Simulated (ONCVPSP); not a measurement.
Th: ONCV pseudisation with PBE, scalar-relativistic reference atom.

Input for ONCVPSP 4.0.1:

```
# ATOM AND REFERENCE CONFIGURATION
# atsym  z   nc   nv     iexc    psfile
  Th 90.00   13    4        4      upf
#
#   n    l    f
    1    0    2.00
    2    0    2.00
    2    1    6.00
    3    0    2.00
    3    1    6.00
    3    2   10.00
    4    0    2.00
    4    1    6.00
    4    2   10.00
    4    3   14.00
    5    0    2.00
    5    1    6.00
    5    2   10.00
    6    0    2.00
    6    1    6.00
    6    2    3.00
    7    0    1.00
#
# PSEUDOPOTENTIAL AND OPTIMIZATION
# lmax
    3
#
#   l,   rc,      ep,       ncon, nbas, qcut
    0    1.95    0.00    3    8    5.20
    1    2.50    0.00    4    7    6.70
    2    3.05    0.00    4    7    3.00
    3    3.25    0.18    3    7    3.70
#
# LOCAL POTENTIAL
# lloc, lpopt,  rc(5),   dvloc0
    4    3    1.90    1.00
#
# VANDERBILT-KLEINMAN-BYLANDER PROJECTORs
# l, nproj, debl
    0    2    1.30
    1    2    0.70
    2    2    1.10
    3    2    2.30
#
# MODEL CORE CHARGE
# icmod, fcfact, rcfact
    0    0.00    0.00
#
# LOG DERIVATIVE ANALYSIS
# epsh1, epsh2, depsh
   -3.00    5.00    0.02
#
# OUTPUT GRID
# rlmax, drl
    6.00    0.01
#
# TEST CONFIGURATIONS
# ncnf
    4
# nvcnf
#   n    l    f
    4
    6    0    2.00
    6    1    6.00
    6    2    2.00
    7    0    2.00
#
    4
    6    0    2.00
    6    1    6.00
    6    2    2.00
    7    0    1.00
#
    4
    6    0    2.00
    6    1    6.00
    6    2    2.00
    7    0    0.00
#
    5
    6    0    2.00
    6    1    6.00
    6    2    2.00
    7    0    0.00
    7    1    1.00
#
```

Command:

```bash
oncvpsp.x < Th.dat > Th.out
```

Output (shortened: citation, most of the input echo, consistency checks and plot data are left out):

```
ONCVPSP  (Optimized Norm-Conservinng Vanderbilt PSeudopotential)
scalar-relativistic version 4.0.1

#   n    l    f        energy (Ha)
    1    0    2.00    -4.0447349E+03
    2    0    2.00    -7.4998805E+02
    2    1    6.00    -6.2727226E+02
    3    0    2.00    -1.8794162E+02
    3    1    6.00    -1.5369708E+02
    3    2   10.00    -1.2307365E+02
    4    0    2.00    -4.7226203E+01
    4    1    6.00    -3.6035764E+01
    4    2   10.00    -2.4459688E+01
    4    3   14.00    -1.2066367E+01
    5    0    2.00    -1.0371061E+01
    5    1    6.00    -6.9643854E+00
    5    2   10.00    -3.3012780E+00
    6    0    2.00    -1.6481848E+00
    6    1    6.00    -8.2335496E-01
    6    2    3.00    -9.2516751E-02
    7    0    1.00    -1.4795683E-01

Reference configufation results
  iterations    27
  all-electron total energy (Ha)   -2.64475603D+04

Begin loop to  construct optimized pseudo wave functions
and semi-local pseudopoentials for all angular momenta

Calculating optimized projector #   1

 for l=   0

    Fraction of norm inside rc  0.816762
    Optimizing pswf for qcut=   5.20 a_B^-1,  ecut=  13.54 Ha
    Residual kinetic energy error=  4.94D-05 Ha

    Energy error per electron        Cutoff
         Ha          eV             Ha
         0.01000     0.27211        8.61
         0.00100     0.02721       10.93
         0.00010     0.00272       13.13
         0.00001     0.00027       48.02

Calculating optimized projector #   2

 for l=   0

    Fraction of norm inside rc  0.049121
    Optimizing pswf for qcut=   5.20 a_B^-1,  ecut=  13.54 Ha
    Residual kinetic energy error=  2.07D-05 Ha

    Energy error per electron        Cutoff
         Ha          eV             Ha
         0.01000     0.27211        7.09
         0.00100     0.02721       10.10
         0.00010     0.00272       12.17
         0.00001     0.00027       15.94

WARNING wellstate: negative energy specified for n= 7 l=  1
WARNING scattering state with energy  0.25000000
WARNING will be used for the first projector

   Wellstate for l =  1  n =  7
     eigenvalue =   0.2500
     asymptotic potential =   0.7500
     half-point radius =  4.5065

Calculating optimized projector #   1

 for l=   1

    Fraction of norm inside rc  0.849068
    Optimizing pswf for qcut=   6.70 a_B^-1,  ecut=  22.41 Ha
    Residual kinetic energy error=  5.19D-08 Ha

    Energy error per electron        Cutoff
         Ha          eV             Ha
         0.01000     0.27211        8.80
         0.00100     0.02721       12.46
         0.00010     0.00272       15.26
         0.00001     0.00027       17.58

Calculating optimized projector #   2

 for l=   1

    Fraction of norm inside rc  0.136996
    Optimizing pswf for qcut=   6.70 a_B^-1,  ecut=  22.41 Ha
    Residual kinetic energy error=  2.82D-08 Ha

    Energy error per electron        Cutoff
         Ha          eV             Ha
         0.01000     0.27211        8.24
         0.00100     0.02721       12.29
         0.00010     0.00272       15.30
         0.00001     0.00027       17.75

   Wellstate for l =  2  n =  8
     eigenvalue =   1.0075
     asymptotic potential =   1.5075
     half-point radius =  6.3649

Calculating optimized projector #   1

 for l=   2

    Fraction of norm inside rc  0.520569
    Optimizing pswf for qcut=   2.99 a_B^-1,  ecut=   4.48 Ha
    Residual kinetic energy error=  5.14D-04 Ha

    Energy error per electron        Cutoff
         Ha          eV             Ha
         0.01000     0.27211        3.04
         0.00100     0.02721        4.14
         0.00010     0.00272        7.11
         0.00001     0.00027       15.59

Calculating optimized projector #   2

 for l=   2

    Fraction of norm inside rc  0.150932
    Optimizing pswf for qcut=   2.99 a_B^-1,  ecut=   4.48 Ha
    Residual kinetic energy error=  2.41D-03 Ha

    Energy error per electron        Cutoff
         Ha          eV             Ha
         0.01000     0.27211        3.66
         0.00100     0.02721        5.06
         0.00010     0.00272        8.35
         0.00001     0.00027       15.06

WARNING wellstate: localized bound state found for n= 5 l= 3
WARNING this state with energy -0.10410328
WARNING will be used for the first projector

   Wellstate for l =  3  n =  8
     eigenvalue =   2.1959
     asymptotic potential =   2.6959
     half-point radius =  5.3073

Calculating optimized projector #   1

 for l=   3

    Fraction of norm inside rc  0.951520
    Optimizing pswf for qcut=   3.70 a_B^-1,  ecut=   6.83 Ha
    Residual kinetic energy error=  7.30D-03 Ha

    Energy error per electron        Cutoff
         Ha          eV             Ha
         0.01000     0.27211        7.06
         0.00100     0.02721       20.08
         0.00010     0.00272       40.33
         0.00001     0.00027       88.91

Calculating optimized projector #   2

 for l=   3

    Fraction of norm inside rc  0.243371
    Optimizing pswf for qcut=   3.70 a_B^-1,  ecut=   6.83 Ha
    Residual kinetic energy error=  3.00D-01 Ha

    Energy error per electron        Cutoff
         Ha          eV             Ha
         0.01000     0.27211       26.57
         0.00100     0.02721       47.24
         0.00010     0.00272       99.64

Construct Vanderbilt / Kleinmman-Bylander projectors

B matrix Hermiticity error, ll=   0
   1   2    1.4320E-04

  Orthonormal projector coefficients  5.7867E+00  4.7227E-01

B matrix Hermiticity error, ll=   1
   1   2    1.1314E-04

  Orthonormal projector coefficients  3.9626E+00  3.8450E-01

B matrix Hermiticity error, ll=   2
   1   2   -5.8159E-05

  Orthonormal projector coefficients  1.8727E+00  3.1311E-01

B matrix Hermiticity error, ll=   3
   1   2    2.2889E-04

  Orthonormal projector coefficients -3.9634E+00 -1.4079E+00

Pseudoatom total energy  -35.681964

Diagnostic tests using Vanderbilt-Kleinman-Bylander pseudopotentials
  1 or more projectors used as specified by nproj input data

   l    rcore       rmatch      e in        delta e   norm test  slope test

   0   1.9562139   2.0156088  -1.6481848   0.0000476   1.0001199   1.0001621
   0   1.9562139   2.0156088  -0.1479568   0.0000029   1.0000534   1.0000498

   1   2.5149625   2.5913223  -0.8233550  -0.0000008   1.0000875   1.0000927
   1   2.5149625   2.5913223   0.2500000   0.0000056   1.0002089   1.0002089

   2   3.0638316   3.1568561  -0.0925168   0.0000001   1.0000280   1.0000310
   2   3.0638316   3.1568561   1.0074832   0.0000073   1.0001514   1.0001514

   3   3.2527051   3.3514643  -0.1041033  -0.0001326   0.9990687   0.9987432
   3   3.2527051   3.3514643   2.1958967   0.0014478   0.9985411   0.9985411

 Testing for bound ghosts
   n   l    E NL Schr. Eq   E Basis Diag.   E Cutoff

   1   0       -1.648137       -1.648179     68.78
   2   0       -0.147954       -0.083585     68.78

   2   1       -0.823356       -0.823352     35.34

   3   2       -0.092517       -0.091240     27.45

   4   3       -0.104236       -0.103823     28.11

 Testing for highly-localized positive-energy ghosts
       l    <radius>/rc     E Basis Diag.   E Cutoff

       0        0.971256        5.846831     68.78  WARNING - GHOST(+)

Test configuration 0

   n   l     f        eae           eps        diff
   1   0  2.0000-4044.73491880
   2   0  2.0000 -749.98804592
   2   1  6.0000 -627.27225511
   3   0  2.0000 -187.94161949
   3   1  6.0000 -153.69708005
   3   2 10.0000 -123.07365215
   4   0  2.0000  -47.22620256
   4   1  6.0000  -36.03576419
   4   2 10.0000  -24.45968824
   4   3 14.0000  -12.06636704
   5   0  2.0000  -10.37106147
   5   1  6.0000   -6.96438544
   5   2 10.0000   -3.30127804
   6   0  2.0000   -1.64818483   -1.64813723    4.76D-05
   6   1  6.0000   -0.82335496   -0.82335578   -8.18D-07
   6   2  3.0000   -0.09251675   -0.09251667    7.87D-08
   7   0  1.0000   -0.14795683   -0.14795395    2.88D-06

    Total energies and differences
      AE_ref= -2.64475603D+04  AE_tst= -2.64475603D+04  dif=  0.00D+00
      PS_ref= -3.56819637D+01  PS_tst= -3.56819637D+01  dif= -2.13D-14
      PSP excitation error=  2.13D-14

Test configuration 1

   n   l     f        eae           eps        diff
   1   0  2.0000-4044.77262417
   2   0  2.0000 -750.02767803
   2   1  6.0000 -627.31186251
   3   0  2.0000 -187.98095649
   3   1  6.0000 -153.73640366
   3   2 10.0000 -123.11313546
   4   0  2.0000  -47.26523905
   4   1  6.0000  -36.07479556
   4   2 10.0000  -24.49875477
   4   3 14.0000  -12.10541337
   5   0  2.0000  -10.40984848
   5   1  6.0000   -7.00316370
   5   2 10.0000   -3.34035729
   6   0  2.0000   -1.68632397   -1.68537350    9.50D-04
   6   1  6.0000   -0.85732192   -0.85711783    2.04D-04
   6   2  2.0000   -0.11335384   -0.11351399   -1.60D-04
   7   0  2.0000   -0.16218863   -0.16209035    9.83D-05

    Total energies and differences
      AE_ref= -2.64475603D+04  AE_tst= -2.64476124D+04  dif= -5.21D-02
      PS_ref= -3.56819637D+01  PS_tst= -3.57340836D+01  dif= -5.21D-02
      PSP excitation error=  1.06D-05

Test configuration 2

   n   l     f        eae           eps        diff
   1   0  2.0000-4044.99569928
   2   0  2.0000 -750.24990932
   2   1  6.0000 -627.53409367
   3   0  2.0000 -188.20326406
   3   1  6.0000 -153.95871245
   3   2 10.0000 -123.33538833
   4   0  2.0000  -47.48758029
   4   1  6.0000  -36.29712088
   4   2 10.0000  -24.72105351
   4   3 14.0000  -12.32771647
   5   0  2.0000  -10.63197385
   5   1  6.0000   -7.22516764
   5   2 10.0000   -3.56201572
   6   0  2.0000   -1.90733958   -1.90671355    6.26D-04
   6   1  6.0000   -1.07788458   -1.07772741    1.57D-04
   6   2  2.0000   -0.31794368   -0.31802496   -8.13D-05
   7   0  1.0000   -0.34753966   -0.34745713    8.25D-05

    Total energies and differences
      AE_ref= -2.64475603D+04  AE_tst= -2.64473593D+04  dif=  2.01D-01
      PS_ref= -3.56819637D+01  PS_tst= -3.54810174D+01  dif=  2.01D-01
      PSP excitation error=  1.60D-05

Test configuration 3

   n   l     f        eae           eps        diff
   1   0  2.0000-4045.25366656
   2   0  2.0000 -750.50681002
   2   1  6.0000 -627.79098846
   3   0  2.0000 -188.46018540
   3   1  6.0000 -154.21563114
   3   2 10.0000 -123.59225169
   4   0  2.0000  -47.74443584
   4   1  6.0000  -36.55393882
   4   2 10.0000  -24.97782733
   4   3 14.0000  -12.58449055
   5   0  2.0000  -10.88823896
   5   1  6.0000   -7.48116931
   5   2 10.0000   -3.81739621
   6   0  2.0000   -2.16075220   -2.16045959    2.93D-04
   6   1  6.0000   -1.32890912   -1.32877532    1.34D-04
   6   2  2.0000   -0.54738797   -0.54730558    8.24D-05

    Total energies and differences
      AE_ref= -2.64475603D+04  AE_tst= -2.64469116D+04  dif=  6.49D-01
      PS_ref= -3.56819637D+01  PS_tst= -3.50332409D+01  dif=  6.49D-01
      PSP excitation error= -4.02D-05

Test configuration 4

   n   l     f        eae           eps        diff
   1   0  2.0000-4045.04351034
   2   0  2.0000 -750.29745201
   2   1  6.0000 -627.58159184
   3   0  2.0000 -188.25098990
   3   1  6.0000 -154.00643291
   3   2 10.0000 -123.38308698
   4   0  2.0000  -47.53536117
   4   1  6.0000  -36.34488577
   4   2 10.0000  -24.76880268
   4   3 14.0000  -12.37547352
   5   0  2.0000  -10.67959243
   5   1  6.0000   -7.27264573
   5   2 10.0000   -3.60921400
   6   0  2.0000   -1.95417336   -1.95368565    4.88D-04
   6   1  6.0000   -1.12320880   -1.12303280    1.76D-04
   6   2  2.0000   -0.35296013   -0.35297245   -1.23D-05
   7   1  1.0000   -0.22535128   -0.22532440    2.69D-05

    Total energies and differences
      AE_ref= -2.64475603D+04  AE_tst= -2.64472118D+04  dif=  3.48D-01
      PS_ref= -3.56819637D+01  PS_tst= -3.53335495D+01  dif=  3.48D-01
      PSP excitation error=  5.11D-05
```

The run took about 8.4 s on one core of a shared server CPU.
